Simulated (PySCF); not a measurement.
Dipole response of Fm⁶³⁺ (fermium, charge +63)

[Kr] 4d1, 2D determinant. Calculation: PySCF 2.14, in an even-tempered Gaussian basis (18 s from 10 bohr⁻², ratio 2.5; 14 p from 13 bohr⁻², ratio 2.5; 8 d from 13 bohr⁻², ratio 2.5; 4 f from 53 bohr⁻², ratio 2.7; 3 g from 80 bohr⁻², ratio 2.7); the spin-free X2C one-electron Hamiltonian (Gaussian nucleus). Coupled (time-dependent) response in atomic units; α is the mean over directions.

```csv
method,mean α (bohr³),"α xx, yy, zz",C₆ (like pair),S(−4)
PBE0,0.009581,"0.009254, 0.009254, 0.01023",0.001575,2.472e-05
```

S(−4) is the Cauchy moment in α(ω) = α(0) + S(−4) ω² + …

Spin-orbit coupling is absent.

α(iu) at PBE0:

```csv
u (hartree),α(iu) (bohr³)
0,0.009580
2.00,0.009483
4.00,0.009203
8.00,0.008250
12.0,0.007081
16.0,0.005968
20.0,0.005025
30.0,0.003419
40.0,0.002518
60.0,0.001621
100,0.0009266
```

A single London oscillator, α(iu) = α/(1 + u²/ω²), gives C₆ = (3/4) ω α². Matching the computed C₆ needs ω = 4 × 0.001575 / (3 × 0.009581²) = 22.9 hartree.

For an ion, C₆ is the dispersion term alone; charge-induced terms of lower order in 1/R come first.

The components differ because the open shell of this determinant is not spherical; for a pure term their mean is the scalar polarisability.

Spin-orbit coupling, absent here, splits the open shell strongly.
